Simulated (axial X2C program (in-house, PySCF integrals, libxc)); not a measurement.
**Which molecule has these constants?**

Computed with an in-house relativistic program for diatomic molecules, spin-free (one-electron X2C) or two-component (2c: spin–orbit coupling with atomic mean-field Coulomb and Gaunt terms, which also bring small scalar terms), in Dyall basis sets with cores contracted in-house; open shells are unrestricted.

A two-component PBE0 calculation in a Dyall 3-zeta basis gave Re = 3.602 Å, ωe = 178.8 cm⁻¹, De = 0.35 eV, dipole magnitude 0.13 D, Ω = 1/2.

Problem. Which molecule is it?
A. LiCa
B. LiSr
C. LiBe
D. LiMg
E. LiRa

Solution. B. The others have LiCa 3.411 Å and 199.6 cm⁻¹ (Ω = 1/2); LiRa 3.863 Å and 158.2 cm⁻¹ (Ω = 1/2); LiMg 3.082 Å and 200.1 cm⁻¹ (Ω = 1/2); LiBe 2.579 Å and 345.5 cm⁻¹ (Ω = 1/2).

Each entry is the lowest single determinant of a limited PBE0 search at one distance. De goes to single-determinant-based atoms at the same level (for ions the charge split of lowest energy) and is withheld (n/a) where an atom does not fit its ground term or J level. Main or longest-lived isotopes.

Run times: 5 timed runs behind this (inputs of 2 atoms) took 2.1 to 13 s of wall time each (median 3 s), on one thread of various Arm Neoverse processors. The hosts were shared with other jobs.
